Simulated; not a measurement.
Relaxation of AgF (multiplicity 1; pre-relaxed with r2SCANh/def2-TZVP with def2 ECPs). Method: frozen-core CCSD(T)/def2-TZVP with def2 ECPs, restricted.

Input:
```yaml
crystal:
  periodic: [false, false, false]
  atoms:
    - { symbol: Ag, position_ang: [-0.53249, -0.452734, -0.698303] }
    - { symbol: F, position_ang: [0.53249, 0.452734, 0.698303] }
basis:
  gaussian: { orbitals: def2-TZVP }
correlation:
  method: ccsd_t
scf:
  omitted_lower_state_checks: [cluster_reference, increment]
magnetization:
  spin_polarized: false
relax:
  f_tol: 0.004
  max_steps: 150
  escape_saddle: false
```

Output:

```
[...]
perturbative correction -0.44175424 eV, -0.0162341688 hartree
the calculation of the forces begins
relax step   1: F+E_penalty+E_count = -6702.26595474 eV  Δ(F+E_penalty+E_count) = +0.000e0 eV  max|allowed force component| = 1.196e-1 eV/Å  Δτ_max = 0.0000 Å  (46 SCF iters, accepted)
these checks for a lower state are left out or cut short: starts, cluster_reference, orbital_swaps, neighbouring_geometries, increment
integrals: 0.04 GiB planned
627 factors; integrals over basis functions are off by at most 3.7e-4 eV
mean field: 0.11 GiB planned
mean field evaluation 16: about -6682.7901 eV, gradient 5.9e-4 eV
mean field -6682.79221208 eV, -245.5880840346 hartree, gradient 1.5e-6 eV, S^2 0.000000; 0 other end points of the search recorded, 0 dependent functions left out
1 core orbitals not correlated
reference -6682.79221208 eV, -245.5880840346 hartree; 13, 13 occupied and 57, 57 virtual orbitals, 627 factors
densities: 0.27 GiB planned
second order -19.77390841 eV of doubles, -0.00000000 eV of singles
coupled cluster: 0.20 GiB planned
cycle   1  -18.52922242 eV  change     1.2e0 eV  update   1.2e-1  0.13 s
cycle   2  -18.93393874 eV  change   -4.0e-1 eV  update   4.6e-2  0.13 s
cycle   3  -19.03409185 eV  change   -1.0e-1 eV  update   3.1e-2  0.12 s
cycle   4  -19.05180857 eV  change   -1.8e-2 eV  update   1.7e-2  0.13 s
cycle   5  -19.02291101 eV  change    2.9e-2 eV  update   8.6e-3  0.13 s
cycle   6  -19.02556991 eV  change   -2.7e-3 eV  update   4.8e-3  0.12 s
cycle   7  -19.03417127 eV  change   -8.6e-3 eV  update   2.3e-3  0.13 s
cycle   8  -19.03385662 eV  change    3.1e-4 eV  update   1.1e-3  0.13 s
cycle   9  -19.03280517 eV  change    1.1e-3 eV  update   4.3e-4  0.12 s
cycle  10  -19.03336348 eV  change   -5.6e-4 eV  update   1.7e-4  0.13 s
cycle  11  -19.03313604 eV  change    2.3e-4 eV  update   8.3e-5  0.13 s
cycle  12  -19.03299096 eV  change    1.5e-4 eV  update   3.0e-5  0.12 s
cycle  13  -19.03304723 eV  change   -5.6e-5 eV  update   1.5e-5  0.13 s
cycle  14  -19.03303511 eV  change    1.2e-5 eV  update   5.2e-6  0.13 s
perturbative tasks: 0 of 4200
perturbative tasks: 210 of 4200
perturbative tasks: 420 of 4200
perturbative tasks: 630 of 4200
perturbative tasks: 840 of 4200
perturbative tasks: 1050 of 4200
perturbative tasks: 1260 of 4200
perturbative tasks: 1470 of 4200
perturbative tasks: 1680 of 4200
perturbative tasks: 1890 of 4200
perturbative tasks: 2100 of 4200
perturbative tasks: 2310 of 4200
perturbative tasks: 2520 of 4200
perturbative tasks: 2730 of 4200
perturbative tasks: 2940 of 4200
perturbative tasks: 3150 of 4200
perturbative tasks: 3360 of 4200
perturbative tasks: 3570 of 4200
perturbative tasks: 3780 of 4200
perturbative tasks: 3990 of 4200
perturbative correction -0.44153475 eV, -0.0162261029 hartree
the calculation of the forces begins
relax step   2: F+E_penalty+E_count = -6702.26678194 eV  Δ(F+E_penalty+E_count) = -8.272e-4 eV  max|allowed force component| = 3.615e-2 eV/Å  Δτ_max = 0.0038 Å  (43 SCF iters, accepted)
these checks for a lower state are left out or cut short: starts, cluster_reference, orbital_swaps, neighbouring_geometries, increment
integrals: 0.04 GiB planned
627 factors; integrals over basis functions are off by at most 3.6e-4 eV
mean field: 0.11 GiB planned
mean field evaluation 32: about -6682.7946 eV, gradient 1.5e-6 eV
mean field -6682.79456842 eV, -245.5881706285 hartree, gradient 1.5e-6 eV, S^2 0.000000; 0 other end points of the search recorded, 0 dependent functions left out
1 core orbitals not correlated
reference -6682.79456842 eV, -245.5881706285 hartree; 13, 13 occupied and 57, 57 virtual orbitals, 627 factors
densities: 0.27 GiB planned
second order -19.77106797 eV of doubles, -0.00000000 eV of singles
coupled cluster: 0.20 GiB planned
cycle   1  -18.52725404 eV  change     1.2e0 eV  update   1.2e-1  0.13 s
cycle   2  -18.93165513 eV  change   -4.0e-1 eV  update   4.7e-2  0.12 s
cycle   3  -19.03183432 eV  change   -1.0e-1 eV  update   3.1e-2  0.12 s
cycle   4  -19.04967425 eV  change   -1.8e-2 eV  update   1.7e-2  0.13 s
cycle   5  -19.02081087 eV  change    2.9e-2 eV  update   8.6e-3  0.14 s
cycle   6  -19.02337322 eV  change   -2.6e-3 eV  update   4.8e-3  0.14 s
cycle   7  -19.03197892 eV  change   -8.6e-3 eV  update   2.3e-3  0.13 s
cycle   8  -19.03168642 eV  change    2.9e-4 eV  update   1.1e-3  0.15 s
cycle   9  -19.03062713 eV  change    1.1e-3 eV  update   4.4e-4  0.15 s
cycle  10  -19.03118619 eV  change   -5.6e-4 eV  update   1.7e-4  0.14 s
cycle  11  -19.03095904 eV  change    2.3e-4 eV  update   8.3e-5  0.15 s
cycle  12  -19.03081236 eV  change    1.5e-4 eV  update   3.0e-5  0.15 s
cycle  13  -19.03086917 eV  change   -5.7e-5 eV  update   1.6e-5  0.14 s
cycle  14  -19.03085668 eV  change    1.2e-5 eV  update   5.2e-6  0.13 s
perturbative tasks: 0 of 4200
perturbative tasks: 210 of 4200
perturbative tasks: 420 of 4200
perturbative tasks: 630 of 4200
perturbative tasks: 840 of 4200
perturbative tasks: 1050 of 4200
perturbative tasks: 1260 of 4200
perturbative tasks: 1470 of 4200
perturbative tasks: 1680 of 4200
perturbative tasks: 1890 of 4200
perturbative tasks: 2100 of 4200
perturbative tasks: 2310 of 4200
perturbative tasks: 2520 of 4200
perturbative tasks: 2730 of 4200
perturbative tasks: 2940 of 4200
perturbative tasks: 3150 of 4200
perturbative tasks: 3360 of 4200
perturbative tasks: 3570 of 4200
perturbative tasks: 3780 of 4200
perturbative tasks: 3990 of 4200
perturbative correction -0.44144250 eV, -0.0162227125 hartree
the calculation of the forces begins
relax step   3: F+E_penalty+E_count = -6702.26686759 eV  Δ(F+E_penalty+E_count) = -8.566e-5 eV  max|allowed force component| = 4.518e-4 eV/Å  Δτ_max = 0.0017 Å  (44 SCF iters, accepted)
these checks for a lower state are left out or cut short: cluster_reference, increment
integrals: 0.04 GiB planned
627 factors; integrals over basis functions are off by at most 3.6e-4 eV
mean field: 0.11 GiB planned
mean field -6682.79456842 eV, -245.5881706285 hartree, gradient 1.5e-6 eV, S^2 0.000000; 1 other end points of the search recorded, 0 dependent functions left out
1 core orbitals not correlated
reference -6682.79456842 eV, -245.5881706285 hartree; 13, 13 occupied and 57, 57 virtual orbitals, 627 factors
densities: 0.27 GiB planned
second order -19.77106797 eV of doubles, -0.00000000 eV of singles
coupled cluster: 0.20 GiB planned
cycle   1  -18.52725404 eV  change     1.2e0 eV  update   1.2e-1  0.14 s
cycle   2  -18.93165513 eV  change   -4.0e-1 eV  update   4.7e-2  0.14 s
cycle   3  -19.03183432 eV  change   -1.0e-1 eV  update   3.1e-2  0.14 s
cycle   4  -19.04967425 eV  change   -1.8e-2 eV  update   1.7e-2  0.14 s
cycle   5  -19.02081087 eV  change    2.9e-2 eV  update   8.6e-3  0.15 s
cycle   6  -19.02337322 eV  change   -2.6e-3 eV  update   4.8e-3  0.13 s
cycle   7  -19.03197892 eV  change   -8.6e-3 eV  update   2.3e-3  0.13 s
cycle   8  -19.03168642 eV  change    2.9e-4 eV  update   1.1e-3  0.13 s
cycle   9  -19.03062713 eV  change    1.1e-3 eV  update   4.4e-4  0.12 s
cycle  10  -19.03118619 eV  change   -5.6e-4 eV  update   1.7e-4  0.12 s
cycle  11  -19.03095904 eV  change    2.3e-4 eV  update   8.3e-5  0.12 s
cycle  12  -19.03081236 eV  change    1.5e-4 eV  update   3.0e-5  0.13 s
cycle  13  -19.03086917 eV  change   -5.7e-5 eV  update   1.6e-5  0.14 s
cycle  14  -19.03085668 eV  change    1.2e-5 eV  update   5.2e-6  0.15 s
perturbative tasks: 0 of 4200
perturbative tasks: 210 of 4200
perturbative tasks: 420 of 4200
perturbative tasks: 630 of 4200
perturbative tasks: 840 of 4200
perturbative tasks: 1050 of 4200
perturbative tasks: 1260 of 4200
perturbative tasks: 1470 of 4200
perturbative tasks: 1680 of 4200
perturbative tasks: 1890 of 4200
perturbative tasks: 2100 of 4200
perturbative tasks: 2310 of 4200
perturbative tasks: 2520 of 4200
perturbative tasks: 2730 of 4200
perturbative tasks: 2940 of 4200
perturbative tasks: 3150 of 4200
perturbative tasks: 3360 of 4200
perturbative tasks: 3570 of 4200
perturbative tasks: 3780 of 4200
perturbative tasks: 3990 of 4200
perturbative correction -0.44144250 eV, -0.0162227125 hartree
the calculation of the forces begins
Total energy: -6702.26686759 eV, -246.3037644244 hartree
Atom 0 at    -0.535411    -0.455218    -0.702134 Å, force    -0.000345    -0.000293    -0.000452 eV/Å
Atom 1 at     0.535411     0.455218     0.702134 Å, force     0.000345     0.000293     0.000452 eV/Å
Dipole moment:    -0.698927    -0.594242    -0.916567 e Å
Checks for a lower state left out: cluster_reference, increment
```

Vibrations at the relaxed geometry, end of the output:

```
perturbative tasks: 0 of 4200
perturbative tasks: 210 of 4200
perturbative tasks: 420 of 4200
perturbative tasks: 630 of 4200
perturbative tasks: 840 of 4200
perturbative tasks: 1050 of 4200
perturbative tasks: 1260 of 4200
perturbative tasks: 1470 of 4200
perturbative tasks: 1680 of 4200
perturbative tasks: 1890 of 4200
perturbative tasks: 2100 of 4200
perturbative tasks: 2310 of 4200
perturbative tasks: 2520 of 4200
perturbative tasks: 2730 of 4200
perturbative tasks: 2940 of 4200
perturbative tasks: 3150 of 4200
perturbative tasks: 3360 of 4200
perturbative tasks: 3570 of 4200
perturbative tasks: 3780 of 4200
perturbative tasks: 3990 of 4200
perturbative correction -0.44151217 eV, -0.0162252729 hartree
the calculation of the forces begins
Total energy: -6702.26683710 eV, -246.3037633036 hartree
Atom 0 at    -0.535411    -0.455218    -0.702134 Å, force    -0.000400    -0.000340    -0.000525 eV/Å
Atom 1 at     0.535411     0.455218     0.702134 Å, force     0.000400     0.000340     0.000525 eV/Å
Dipole moment:    -0.698927    -0.594242    -0.916567 e Å
Vibrations: 504.59 cm⁻¹, zero-point energy 0.031281 eV
Checks for a lower state left out: cluster_reference, increment
```

Outcome: the intended bonds are there; minimum. Frozen orbitals beyond the core potentials: 1. Spin–orbit coupling is left out, which matters for heavy atoms. No other multiplicity that converged ends lower. Bonds are judged by distance (1.2 times the sum of covalent radii, 1.32 for bridging hydrogen, 1.5 where pieces are held stiffly; atoms across a flat four-ring of two O, N, S or halogen bridges, and doubly bridged s-block atoms, are not joined).
